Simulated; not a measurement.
Db3+, configuration [Rn] 5f14 6d2.

Method: scalar-relativistic Kohn-Sham, PBEsol, spin-polarised, spherical densities, finite nucleus; open shells are filled with parallel spins first (spin-orbit coupling, left out, can overturn this in heavy ions); Fermi nuclear charge, rms radius 5.96 fm (estimated from 0.836 A^(1/3) + 0.57 fm); computed with a radial shooting solver on a logarithmic mesh with Libxc functionals.

Energy parts (eV):
total: -1073151.17
kinetic: 1350487.85
electron-nucleus: -2795166.76
Hartree: 387685.63
exchange-correlation: -16157.89

Orbitals (lengths in bohr, moments of r in powers of bohr; <r^-3> diverges for s and p1/2):
| orbital | occ. | eigenvalue (eV) | <r^-3> | <r^2> | <1/r> |
|---|---|---|---|---|---|
| 1s up | 1 | -161606.0 | - | 0.0001757 | 159.6 |
| 1s down | 1 | -161606.0 | - | 0.0001757 | 159.6 |
| 2s up | 1 | -31916.82 | - | 0.002576 | 37.72 |
| 2s down | 1 | -31916.78 | - | 0.002576 | 37.72 |
| 2p up | 3 | -25026.93 | 85330 | 0.002515 | 28.72 |
| 2p down | 3 | -25026.89 | 85330 | 0.002515 | 28.72 |
| 3s up | 1 | -8408.927 | - | 0.01661 | 13.66 |
| 3s down | 1 | -8408.917 | - | 0.01661 | 13.66 |
| 3p up | 3 | -6550.383 | 21830 | 0.01901 | 11.19 |
| 3p down | 3 | -6550.372 | 21830 | 0.01901 | 11.19 |
| 3d up | 5 | -5260.465 | 2102 | 0.01607 | 10.19 |
| 3d down | 5 | -5260.439 | 2102 | 0.01607 | 10.19 |
| 4s up | 1 | -2325.000 | - | 0.07472 | 5.989 |
| 4s down | 1 | -2324.968 | - | 0.07472 | 5.989 |
| 4p up | 3 | -1721.589 | 6145 | 0.09129 | 5.038 |
| 4p down | 3 | -1721.559 | 6145 | 0.09129 | 5.038 |
| 4d up | 5 | -1230.085 | 552.5 | 0.09846 | 4.531 |
| 4d down | 5 | -1230.049 | 552.5 | 0.09846 | 4.531 |
| 4f up | 7 | -749.3105 | 128.8 | 0.09107 | 4.186 |
| 4f down | 7 | -749.2782 | 128.8 | 0.09107 | 4.186 |
| 5s up | 1 | -577.9564 | - | 0.2969 | 2.805 |
| 5s down | 1 | -577.8813 | - | 0.2969 | 2.805 |
| 5p up | 3 | -381.1092 | 1660 | 0.3899 | 2.347 |
| 5p down | 3 | -381.0479 | 1659 | 0.3899 | 2.347 |
| 5d up | 5 | -208.3537 | 127.5 | 0.5166 | 1.983 |
| 5d down | 5 | -208.2927 | 127.5 | 0.5162 | 1.983 |
| 5f up | 7 | -50.7478 | 18.02 | 0.9619 | 1.465 |
| 5f down | 7 | -50.4885 | 18.17 | 0.9475 | 1.471 |
| 6s up | 1 | -111.2415 | - | 1.376 | 1.207 |
| 6s down | 1 | -110.7541 | - | 1.365 | 1.212 |
| 6p up | 3 | -64.2887 | 268.6 | 2.202 | 0.9244 |
| 6p down | 3 | -63.2546 | 274.7 | 2.170 | 0.9326 |
| 6d up | 2 | -28.0603 | 10.80 | 4.791 | 0.6130 |
| 6d down | 0 | -26.4210 | 11.08 | 4.784 | 0.6167 |

The highest occupied level is 6d up at -28.060 eV. The electron density at the nucleus is 2.133e+07 e/bohr^3 (large components only). For comparison, the ionisation energy in NIST's Atomic Spectra Database is 33 eV (theoretical). In exact Kohn-Sham theory the highest level is minus the ionisation energy, but local and semilocal functionals leave it too shallow, through self-interaction and a potential that decays too fast; potentials with the right tail come closer. The density falls to 0.001 e/bohr^3 at r = 3.57 bohr. Spin moment in Bohr magnetons: 2. The spin density at the nucleus is -58.93 e/bohr^3 (1s -0.18, 2s -2.47, 3s 0.91, 4s 1.13, 5s 0.89, 6s -59.21).

Time and hardware: the run behind this took 0.35 s of wall time on one thread (processor not recorded).
